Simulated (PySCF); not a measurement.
An unknown is described by computed data only.

Formula: C4H14N2Si2.

| Property | Result |
| --- | --- |
| 1H NMR | chemical shifts (computed TMS as zero) by class: 4.99 (2 H), 4.85 (2 H), 3.20 (1 H), 2.66 (2 H), 1.66 (1 H), 1.65 (2 H), 1.62 (1 H), -0.14 (1 H), -0.28 (2 H) ppm [GIAO PBE0/pcSseg-1] |
| NMR, other nuclei | isotropic shieldings of nuclei other than C and H, by class: 220 (1 N), 272 (1 N), 404 (1 Si), 406 (1 Si) ppm [GIAO PBE0/pcSseg-1] |
| Rotational structure | rotational constants A, B, C: 3.804, 0.526, 0.500 GHz [GFN2-xTB] |
| 13C NMR | chemical shifts (computed TMS as zero) by class: 53.5 (1 C), 36.9 (2 C), 13.1 (1 C) ppm [GIAO PBE0/pcSseg-1] |
| Dipole | 0.58 D [PBE0/pcSseg-1] |

Gas-phase values; electronic properties from PySCF, density fitting. Levels stand in brackets. One conformer (not necessarily the lowest) at the GFN2-xTB geometry, without solvent, vibrations or thermal averaging. NMR classes are plain means over equivalent atoms (diastereotopic ones count apart unless rotation or inversion swaps them), as if these changed places fast.

**Question.** What is the compound? Reason from the data.

**Answer.** Numbering: `[NH2:1][SiH2:2][SiH2:3][NH:4][CH:5]1[CH2:6][CH2:7][CH2:8]1`. Its formula, C4H14N2Si2, gives 1 degree of unsaturation: 1 ring and 0 π bonds in the structure found. 4 carbons fall into 3 classes; from least to most shielded: ring sp3 carbon bound to nitrogen [C5] (53.5 ppm), four-membered-ring carbon [C6/C8] (36.9 ppm, 2 C), four-membered-ring carbon [C7] (13.1 ppm). Hydrogen classes from least to most shielded: 2 H on an SiH2 silicon, Si2 (4.99 ppm), 2 H on an SiH2 silicon, Si3 (4.85 ppm), 1 H on an sp3 carbon bound to nitrogen, C5 (3.20 ppm), 2 H on 2 four-membered-ring carbons, C6/C8 (2.66 ppm), 1 H on a four-membered-ring carbon, C7 (1.66 ppm), 2 H on 2 four-membered-ring carbons, C6/C8 (1.65 ppm), 1 H on a four-membered-ring carbon, C7 (1.62 ppm), 1 H on a silicon-bound nitrogen, N4 (-0.14 ppm), 2 H on a silicon-bound nitrogen, N1 (-0.28 ppm). The other shieldings belong to: 220 ppm, silicon-bound nitrogen [N4]; 272 ppm, silicon-bound nitrogen [N1]; 404 ppm, SiH2 silicon [Si2]; 406 ppm, SiH2 silicon [Si3]. The optimised geometry has point group C1 and is an asymmetric top. Structure: `N[SiH2][SiH2]NC1CCC1`. Computed isomers that give other values at the same levels: `[SiH3][C@H]1CCCNN1[SiH3]` (13C chemical shifts (computed TMS as zero) by class: 51.5 (1 C), 50.2 (1 C), 31.4 (1 C), 27.3 (1 C) ppm); `CCN1[SiH2]CN[Si@H]1C` (13C chemical shifts (computed TMS as zero) by class: 41.2 (1 C), 27.4 (1 C), 20.3 (1 C), -0.1 (1 C) ppm); `CC(C)(C)N1[SiH2]N[SiH2]1` (13C chemical shifts (computed TMS as zero) by class: 49.7 (1 C), 34.9 (3 C) ppm). The assignments are read from this structure; whether some other isomer fits the data as well wasn't checked.

Shape of the structure used: `[NH2:1][SiH2:2][SiH2:3][NH:4][CH:5]1[CH2:6][CH2:7][CH2:8]1`: N1–Si2–Si3–N4 80°, Si2–Si3–N4–C5 178°, Si3–N4–C5–C6 160°, H–N1–Si2–Si3 38°, H–N1–Si2–Si3 177°.

Timing: 4 timed runs behind this (PBE0/pcSseg-1 NMR shielding; inputs of 22 atoms) needed 62 s to 2.6 min of wall time each, on one thread of various Arm Neoverse and Intel Xeon processors (where recorded). Some hosts were shared with other jobs.
